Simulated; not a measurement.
Program: an electronic-structure code.

Input file:

```yaml
crystal:
  periodic: [false, false, false]
  atoms:
    - { symbol: "N", position_ang: [0.180598, -1.344175, -1.490364] }
    - { symbol: C, position_ang: [-0.017681, -0.476853, -0.474681] }
    - { symbol: Sb, position_ang: [1.430324, -0.879757, 1.222904] }
    - { symbol: "N", position_ang: [-0.961767, 0.395005, -0.564403] }
    - { symbol: C, position_ang: [-1.127548, 1.459503, 0.300371] }
    - { symbol: O, position_ang: [-0.26265, 2.027814, 0.934304] }
    - { symbol: H, position_ang: [0.836352, -2.111277, -1.417813] }
    - { symbol: H, position_ang: [-0.413098, -1.279466, -2.313882] }
    - { symbol: H, position_ang: [0.372061, -0.280154, 2.430058] }
    - { symbol: H, position_ang: [2.218563, 0.632256, 1.059811] }
    - { symbol: H, position_ang: [-2.189754, 1.800004, 0.334194] }
basis:
  gaussian: { orbitals: def2-SVP }
hamiltonian:
  xc: b3lyp
neb:
  order_check: false
  images: 5
  f_tol: 0.03
  max_iterations: 3
  final_atoms:
    - { symbol: "N", position_ang: [0.21047686, -1.32054001, -1.48263675] }
    - { symbol: C, position_ang: [0.0763579, -0.73887466, -0.27589145] }
    - { symbol: Sb, position_ang: [1.40791982, -1.28863053, 1.30846594] }
    - { symbol: "N", position_ang: [-0.95742318, 0.16021629, -0.23370299] }
    - { symbol: C, position_ang: [-0.89105809, 1.33865127, 0.26634567] }
    - { symbol: O, position_ang: [0.15088538, 1.96472959, 0.78483317] }
    - { symbol: H, position_ang: [0.86732802, -2.07539558, -1.63433098] }
    - { symbol: H, position_ang: [-0.41287962, -1.05716594, -2.23959954] }
    - { symbol: H, position_ang: [0.48446042, -0.35426078, 2.42709168] }
    - { symbol: H, position_ang: [0.91903972, 1.34438099, 0.8358304] }
    - { symbol: H, position_ang: [-1.78970722, 1.96978937, 0.26409384] }
  initial_path: idpp
  optimiser: quickmin
```

Launched with:

```bash
$ dft run input.yaml --threads 2 --pin off --max-ram 3072MiB --backend cpu --events-out ev --progress --plain --runs-dir out
```

Q: Does this input run?

A: The input was rejected before any iteration.

```
Error: YAML parse error: error: line 37 column 14: unknown variant `quickmin`, expected one of quadratic_models, fire, lbfgs
  --> <input>:37:14
   |
35 |     - { symbol: H, position_ang: [-1.78970722, 1.96978937, 0.26409384] }
36 |   initial_path: idpp
37 |   optimiser: quickmin
   |              ^ unknown variant `quickmin`, expected one of quadratic_models, fire, lbfgs
```

Cost: the B3LYP/def2-SVP path search behind this (11 atoms in its input) lasted 0.03 s of wall time on 2 threads of AMD EPYC 9R14 (Zen 4). The host was shared with other jobs. The program was a development build.
